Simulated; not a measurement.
A short molecular-dynamics run on CH4OSeSi (`[SeH][SiH]1CO1`).

```yaml
crystal:
  periodic: [false, false, false]
  atoms:
    - {symbol: Se, position_ang: [-1.174960, 1.830324, -1.078846]}
    - {symbol: Si, position_ang: [0.348697, 0.686339, 0.116559]}
    - {symbol: C, position_ang: [0.234383, -1.054782, 0.562356]}
    - {symbol: O, position_ang: [1.118134, -0.614765, -0.550669]}
    - {symbol: H, position_ang: [-1.799541, 0.595128, -1.571409]}
    - {symbol: H, position_ang: [1.167942, 1.669070, 0.854765]}
    - {symbol: H, position_ang: [-0.589951, -1.677447, 0.220034]}
    - {symbol: H, position_ang: [0.787595, -1.490966, 1.391609]}
basis:
  gaussian: {orbitals: def2-SVP}
hamiltonian: {xc: {name: revPBE}, dispersion: d3bj}
md: {timestep: 1 fs, n_steps: 20, ensemble: nve, temperature: 300, initial_velocities: maxwell_boltzmann, seed: 620}
```

```sh
$ dft run in.yaml --threads 4 --pin off --events-out ev --progress --plain --max-ram 10444MiB
```

```tsv
step	time (fs)	potential energy (eV)	kinetic (eV)	T (K)	conserved (eV)
0	0.0	-76355.9828	0.2327	300	-76355.7502
1	1.0	-76355.9704	0.2211	285	-76355.7493
2	2.0	-76355.9668	0.2172	280	-76355.7495
3	3.0	-76355.9682	0.2178	281	-76355.7505
4	4.0	-76355.9613	0.2107	272	-76355.7507
5	5.0	-76355.9430	0.1931	249	-76355.7499
6	6.0	-76355.9243	0.1752	226	-76355.7490
7	7.0	-76355.9176	0.1687	217	-76355.7490
8	8.0	-76355.9243	0.1746	225	-76355.7497
9	9.0	-76355.9328	0.1821	235	-76355.7507
10	10.0	-76355.9295	0.1788	231	-76355.7507
11	11.0	-76355.9138	0.1641	212	-76355.7497
12	12.0	-76355.9012	0.1524	196	-76355.7488
13	13.0	-76355.9047	0.1554	200	-76355.7493
14	14.0	-76355.9170	0.1665	215	-76355.7505
15	15.0	-76355.9202	0.1694	218	-76355.7509
16	16.0	-76355.9087	0.1586	205	-76355.7501
17	17.0	-76355.8940	0.1449	187	-76355.7491
18	18.0	-76355.8908	0.1420	183	-76355.7488
19	19.0	-76355.9030	0.1535	198	-76355.7495
20	20.0	-76355.9208	0.1703	220	-76355.7505
```

Velocities are drawn at the set temperature; a run this short doesn't reach equilibrium.

Frames (Å, forces in eV/Å):

```xyz
8
time=0.0 fs
Se   -1.175    1.830   -1.079   -0.165    0.538   -0.108
Si    0.349    0.686    0.117   -0.492    1.378    0.452
C     0.234   -1.055    0.562   -0.028   -0.151    0.062
O     1.118   -0.615   -0.551    0.903   -1.009   -0.861
H    -1.800    0.595   -1.571   -0.144   -0.307   -0.118
H     1.168    1.669    0.855    0.170    0.226    0.176
H    -0.590   -1.677    0.220   -0.546   -0.383   -0.154
H     0.788   -1.491    1.392    0.303   -0.291    0.550
8
time=1.0 fs
Se   -1.176    1.831   -1.080   -0.204    0.263   -0.135
Si    0.354    0.685    0.121   -0.741    1.433    0.421
C     0.232   -1.063    0.562    0.023    0.225   -0.022
O     1.115   -0.610   -0.550    0.948   -1.252   -0.919
H    -1.791    0.580   -1.580   -0.043   -0.090   -0.035
H     1.180    1.677    0.833    0.207    0.249    0.243
H    -0.588   -1.691    0.236   -0.679   -0.437   -0.295
H     0.782   -1.489    1.388    0.490   -0.392    0.741
8
time=2.0 fs
Se   -1.178    1.832   -1.081   -0.245   -0.015   -0.170
Si    0.359    0.685    0.125   -0.923    1.499    0.417
C     0.230   -1.070    0.561    0.035    0.312    0.032
O     1.113   -0.607   -0.551    0.957   -1.468   -0.940
H    -1.783    0.564   -1.589    0.057    0.137    0.052
H     1.193    1.686    0.814    0.203    0.224    0.270
H    -0.592   -1.708    0.249   -0.576   -0.324   -0.331
H     0.781   -1.491    1.392    0.493   -0.365    0.669
8
time=3.0 fs
Se   -1.179    1.833   -1.082   -0.269   -0.256   -0.194
Si    0.364    0.685    0.129   -1.031    1.570    0.432
C     0.228   -1.077    0.560    0.034    0.153    0.225
O     1.111   -0.604   -0.552    0.930   -1.644   -0.923
H    -1.774    0.550   -1.597    0.136    0.330    0.127
H     1.209    1.698    0.797    0.155    0.149    0.261
H    -0.602   -1.729    0.259   -0.282   -0.073   -0.285
H     0.785   -1.496    1.402    0.326   -0.229    0.358
8
time=4.0 fs
Se   -1.180    1.834   -1.084   -0.264   -0.430   -0.197
Si    0.369    0.685    0.134   -1.069    1.622    0.451
C     0.226   -1.085    0.559    0.049   -0.096    0.476
O     1.110   -0.602   -0.553    0.867   -1.767   -0.870
H    -1.764    0.538   -1.604    0.183    0.460    0.177
H     1.226    1.712    0.783    0.075    0.037    0.227
H    -0.615   -1.750    0.266    0.081    0.224   -0.205
H     0.792   -1.503    1.416    0.076   -0.050   -0.059
8
time=5.0 fs
Se   -1.182    1.835   -1.085   -0.226   -0.522   -0.171
Si    0.373    0.686    0.139   -1.050    1.627    0.457
C     0.224   -1.092    0.559    0.098   -0.279    0.688
O     1.110   -0.602   -0.555    0.773   -1.828   -0.782
H    -1.753    0.531   -1.610    0.194    0.513    0.196
H     1.244    1.726    0.771   -0.021   -0.091    0.182
H    -0.627   -1.769    0.271    0.391    0.477   -0.135
H     0.800   -1.511    1.429   -0.158    0.104   -0.435
8
time=6.0 fs
Se   -1.183    1.836   -1.086   -0.156   -0.528   -0.115
Si    0.377    0.688    0.143   -0.991    1.562    0.435
C     0.222   -1.099    0.559    0.186   -0.302    0.795
O     1.110   -0.602   -0.557    0.650   -1.822   -0.663
H    -1.739    0.529   -1.613    0.168    0.483    0.182
H     1.262    1.738    0.761   -0.117   -0.213    0.141
H    -0.635   -1.784    0.275    0.572    0.628   -0.097
H     0.806   -1.518    1.438   -0.312    0.194   -0.677
8
time=7.0 fs
Se   -1.185    1.837   -1.087   -0.057   -0.450   -0.029
Si    0.381    0.690    0.148   -0.909    1.414    0.377
C     0.221   -1.107    0.560    0.313   -0.131    0.769
O     1.110   -0.604   -0.560    0.505   -1.751   -0.518
H    -1.724    0.532   -1.615    0.110    0.372    0.135
H     1.278    1.749    0.752   -0.198   -0.313    0.111
H    -0.638   -1.793    0.278    0.592    0.653   -0.102
H     0.809   -1.523    1.441   -0.356    0.206   -0.744
8
time=8.0 fs
Se   -1.186    1.837   -1.089    0.062   -0.301    0.083
Si    0.384    0.692    0.154   -0.820    1.184    0.280
C     0.219   -1.115    0.562    0.471    0.229    0.607
O     1.111   -0.606   -0.563    0.346   -1.620   -0.354
H    -1.708    0.538   -1.616    0.028    0.193    0.060
H     1.293    1.757    0.744   -0.252   -0.376    0.099
H    -0.635   -1.795    0.281    0.449    0.551   -0.148
H     0.809   -1.526    1.436   -0.284    0.140   -0.628
8
time=9.0 fs
Se   -1.187    1.838   -1.090    0.190   -0.105    0.211
Si    0.387    0.695    0.159   -0.738    0.884    0.147
C     0.218   -1.123    0.564    0.641    0.743    0.321
O     1.111   -0.610   -0.567    0.181   -1.441   -0.176
H    -1.691    0.546   -1.616   -0.066   -0.030   -0.034
H     1.305    1.761    0.737   -0.275   -0.398    0.106
H    -0.628   -1.792    0.281    0.168    0.344   -0.227
H     0.806   -1.527    1.425   -0.103    0.003   -0.348
8
time=10.0 fs
Se   -1.189    1.839   -1.091    0.312    0.096    0.339
Si    0.389    0.699    0.164   -0.673    0.533   -0.015
C     0.217   -1.130    0.566    0.792    1.329   -0.052
O     1.112   -0.614   -0.570    0.018   -1.230    0.006
H    -1.675    0.553   -1.616   -0.154   -0.255   -0.129
H     1.315    1.762    0.731   -0.262   -0.378    0.132
H    -0.619   -1.786    0.280   -0.181    0.085   -0.319
H     0.802   -1.529    1.411    0.149   -0.180    0.038
8
time=11.0 fs
Se   -1.190    1.839   -1.092    0.408    0.250    0.446
Si    0.392    0.702    0.169   -0.632    0.152   -0.198
C     0.217   -1.136    0.568    0.889    1.844   -0.433
O     1.113   -0.620   -0.574   -0.135   -1.000    0.187
H    -1.661    0.558   -1.618   -0.218   -0.430   -0.203
H     1.322    1.759    0.726   -0.217   -0.317    0.173
H    -0.612   -1.779    0.275   -0.485   -0.139   -0.385
H     0.800   -1.532    1.398    0.391   -0.361    0.414
8
time=12.0 fs
Se   -1.192    1.840   -1.094    0.464    0.309    0.511
Si    0.394    0.706    0.174   -0.617   -0.234   -0.390
C     0.218   -1.140    0.570    0.916    2.127   -0.716
O     1.114   -0.625   -0.577   -0.274   -0.764    0.358
H    -1.649    0.559   -1.621   -0.242   -0.508   -0.237
H     1.327    1.752    0.724   -0.144   -0.225    0.224
H    -0.609   -1.773    0.267   -0.617   -0.236   -0.378
H     0.801   -1.539    1.388    0.514   -0.469    0.628
8
time=13.0 fs
Se   -1.193    1.841   -1.095    0.475    0.250    0.525
Si    0.396    0.709    0.180   -0.624   -0.603   -0.581
C     0.220   -1.143    0.571    0.892    2.085   -0.825
O     1.115   -0.632   -0.580   -0.394   -0.533    0.515
H    -1.639    0.556   -1.627   -0.220   -0.465   -0.219
H     1.331    1.744    0.723   -0.054   -0.114    0.280
H    -0.613   -1.770    0.255   -0.517   -0.167   -0.273
H     0.808   -1.550    1.384    0.442   -0.453    0.580
8
time=14.0 fs
Se   -1.194    1.841   -1.096    0.449    0.084    0.491
Si    0.398    0.712    0.184   -0.639   -0.930   -0.757
C     0.222   -1.144    0.572    0.846    1.766   -0.773
O     1.115   -0.638   -0.583   -0.493   -0.312    0.652
H    -1.631    0.547   -1.635   -0.160   -0.314   -0.156
H     1.334    1.735    0.725    0.038   -0.001    0.331
H    -0.621   -1.768    0.240   -0.236    0.023   -0.088
H     0.818   -1.566    1.386    0.194   -0.316    0.300
8
time=15.0 fs
Se   -1.195    1.842   -1.097    0.404   -0.144    0.428
Si    0.399    0.715    0.189   -0.645   -1.197   -0.906
C     0.225   -1.144    0.572    0.800    1.320   -0.641
O     1.115   -0.645   -0.585   -0.567   -0.107    0.766
H    -1.625    0.536   -1.644   -0.081   -0.097   -0.063
H     1.337    1.725    0.730    0.113    0.091    0.367
H    -0.632   -1.766    0.225    0.102    0.244    0.125
H     0.830   -1.585    1.391   -0.127   -0.110   -0.075
8
time=16.0 fs
Se   -1.196    1.843   -1.098    0.359   -0.384    0.356
Si    0.401    0.718    0.193   -0.624   -1.386   -1.016
C     0.228   -1.143    0.572    0.756    0.895   -0.515
O     1.115   -0.652   -0.587   -0.616    0.085    0.853
H    -1.619    0.524   -1.654   -0.001    0.132    0.037
H     1.342    1.716    0.738    0.154    0.146    0.377
H    -0.641   -1.761    0.211    0.382    0.417    0.313
H     0.841   -1.604    1.395   -0.410    0.095   -0.404
8
time=17.0 fs
Se   -1.198    1.844   -1.098    0.327   -0.591    0.296
Si    0.402    0.720    0.197   -0.563   -1.491   -1.081
C     0.232   -1.141    0.571    0.713    0.585   -0.438
O     1.114   -0.659   -0.589   -0.637    0.264    0.907
H    -1.613    0.513   -1.664    0.064    0.328    0.124
H     1.348    1.709    0.750    0.148    0.153    0.357
H    -0.647   -1.753    0.200    0.533    0.498    0.438
H     0.849   -1.623    1.395   -0.585    0.253   -0.603
8
time=18.0 fs
Se   -1.199    1.844   -1.099    0.317   -0.733    0.261
Si    0.403    0.721    0.201   -0.460   -1.514   -1.101
C     0.237   -1.138    0.570    0.668    0.432   -0.420
O     1.113   -0.665   -0.590   -0.628    0.432    0.925
H    -1.607    0.505   -1.672    0.107    0.461    0.184
H     1.355    1.704    0.766    0.096    0.113    0.305
H    -0.648   -1.740    0.193    0.526    0.476    0.484
H     0.850   -1.640    1.389   -0.626    0.334   -0.638
8
time=19.0 fs
Se   -1.200    1.845   -1.100    0.332   -0.797    0.258
Si    0.404    0.722    0.204   -0.326   -1.470   -1.080
C     0.242   -1.135    0.568    0.621    0.444   -0.456
O     1.112   -0.672   -0.590   -0.589    0.589    0.905
H    -1.600    0.502   -1.679    0.124    0.514    0.210
H     1.364    1.699    0.784    0.009    0.038    0.226
H    -0.644   -1.722    0.190    0.359    0.356    0.446
H     0.846   -1.653    1.378   -0.530    0.326   -0.508
8
time=20.0 fs
Se   -1.201    1.845   -1.101    0.372   -0.776    0.290
Si    0.404    0.723    0.207   -0.178   -1.377   -1.030
C     0.248   -1.132    0.566    0.563    0.601   -0.537
O     1.110   -0.678   -0.590   -0.521    0.734    0.845
H    -1.592    0.503   -1.683    0.114    0.482    0.198
H     1.372    1.695    0.805   -0.097   -0.053    0.131
H    -0.637   -1.701    0.192    0.059    0.163    0.336
H     0.836   -1.663    1.361   -0.312    0.227   -0.233
```

It took 17 s on 4 threads of an Arm Neoverse V2 on a shared host, with 0.14 GiB of host memory at the peak.
